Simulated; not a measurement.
`c1coc(-c2ccc(-c3ccc(-c4ccc(-c5ccc(-c6ccc(-c7ccc(-c8ccco8)o7)o6)o5)o4)o3)o2)c1` with charge -1. Total charge -1; doublet. Geometry PBE-D4/def2-SVP, that of the neutral singlet; atoms count from 1.

Cartesian coordinates in Å:
```
C 10.776 0.805 -1.899
C 11.846 0.345 -1.167
O 11.415 -0.301 -0.045
C 10.046 -0.256 -0.055
C 9.366 -0.881 1.044
C 9.811 -1.556 2.173
C 8.647 -1.944 2.891
C 7.558 -1.483 2.158
C 6.143 -1.569 2.373
C 5.382 -2.143 3.388
C 4.022 -1.909 3.055
C 4.027 -1.205 1.856
C 2.984 -0.688 1.025
C 2.986 0.016 -0.174
C 1.623 0.249 -0.505
C 0.867 -0.326 0.511
C -0.539 -0.427 0.752
C -1.280 -1.007 1.776
C -2.646 -0.782 1.461
C -2.662 -0.078 0.261
C -3.727 0.428 -0.549
C -3.766 1.133 -1.747
C -5.140 1.346 -2.043
C -5.861 0.760 -1.009
C -7.260 0.637 -0.731
C -7.963 0.046 0.312
C -9.343 0.250 0.031
C -9.400 0.954 -1.164
C -10.492 1.448 -1.953
C -10.561 2.151 -3.146
C -11.953 2.347 -3.410
C -12.631 1.754 -2.369
O -11.755 1.206 -1.479
O -8.134 1.191 -1.630
O -5.002 0.202 -0.099
O -1.380 0.139 -0.171
O 1.695 -0.897 1.443
O 5.316 -0.999 1.441
O 7.998 -0.836 1.034
C 9.601 0.417 -1.182
H 10.824 1.358 -2.844
H 12.931 0.393 -1.301
H 10.856 -1.740 2.438
H 8.601 -2.496 3.836
H 5.772 -2.670 4.265
H 3.131 -2.212 3.615
H 3.877 0.319 -0.733
H 1.224 0.773 -1.379
H -0.866 -1.528 2.645
H -3.529 -1.090 2.030
H -2.896 1.449 -2.330
H -5.569 1.865 -2.907
H -7.519 -0.470 1.169
H -10.205 -0.072 0.623
H -9.708 2.479 -3.748
H -12.401 2.864 -4.266
H -13.691 1.640 -2.124
H 8.555 0.601 -1.446
```

Single mean-field runs in def2-SVP are fitted with def2-universal-jkfit.

(1) Estimate the Mulliken populations of the heavy atoms from the PBE0/def2-SVP orbitals of the program.

(2) Where does the spin sit?

(3) And the Mayer bond orders between heavy atoms (over 0.3, the first 40 of 47)?

Results:

(1) 
```tsv
atom	charge (e)	spin (α − β)
C1	-0.07	-0.03
C2	0.11	0.05
O3	-0.27	0.01
C4	0.11	-0.02
C5	0.16	0.08
C6	-0.07	-0.04
C7	-0.09	0.06
C8	0.16	0.00
C9	0.14	0.08
C10	-0.08	-0.03
C11	-0.08	0.04
C12	0.15	0.03
C13	0.14	0.07
C14	-0.08	-0.01
C15	-0.08	0.01
C16	0.15	0.05
C17	0.15	0.05
C18	-0.08	0.01
C19	-0.08	-0.01
C20	0.14	0.07
C21	0.15	0.03
C22	-0.09	0.04
C23	-0.08	-0.03
C24	0.14	0.08
C25	0.15	0.00
C26	-0.09	0.06
C27	-0.07	-0.04
C28	0.17	0.08
C29	0.11	-0.02
C30	-0.08	0.06
C31	-0.07	-0.03
C32	0.11	0.05
O33	-0.27	0.01
O34	-0.29	0.03
O35	-0.29	0.04
O36	-0.29	0.04
O37	-0.29	0.04
O38	-0.28	0.04
O39	-0.27	0.03
C40	-0.08	0.06
```
Mulliken values depend strongly on the basis.

(2) Summed by element: C 0.78, O 0.24, H -0.01, of 1 unpaired in all. Largest on single atoms: C9 0.08, C5 0.08, C24 0.08.

(3) C1–C2 1.55 (1.38 Å); C1–C40 1.22 (1.43 Å); C2–O3 1.09 (1.36 Å); O3–C4 1.14 (1.37 Å); C4–C5 1.11 (1.44 Å); C4–C40 1.47 (1.39 Å); C5–C6 1.44 (1.39 Å); C5–O39 1.11 (1.37 Å); C6–C7 1.25 (1.42 Å); C7–C8 1.45 (1.39 Å); C8–C9 1.12 (1.43 Å); C8–O39 1.10 (1.37 Å); C9–C10 1.44 (1.39 Å); C9–O38 1.08 (1.37 Å); C10–C11 1.27 (1.42 Å); C11–C12 1.38 (1.39 Å); C12–C13 1.16 (1.43 Å); C12–O38 1.11 (1.37 Å); C13–C14 1.39 (1.39 Å); C13–O37 1.09 (1.37 Å); C14–C15 1.26 (1.42 Å); C15–C16 1.39 (1.39 Å); C16–C17 1.16 (1.43 Å); C16–O37 1.09 (1.37 Å); C17–C18 1.38 (1.39 Å); C17–O36 1.09 (1.37 Å); C18–C19 1.26 (1.42 Å); C19–C20 1.39 (1.39 Å); C20–C21 1.16 (1.43 Å); C20–O36 1.09 (1.37 Å); C21–C22 1.39 (1.39 Å); C21–O35 1.10 (1.37 Å); C22–C23 1.25 (1.42 Å); C23–C24 1.40 (1.39 Å); C24–C25 1.14 (1.43 Å); C24–O35 1.09 (1.37 Å); C25–C26 1.41 (1.39 Å); C25–O34 1.10 (1.37 Å); C26–C27 1.23 (1.42 Å); C27–C28 1.44 (1.39 Å).
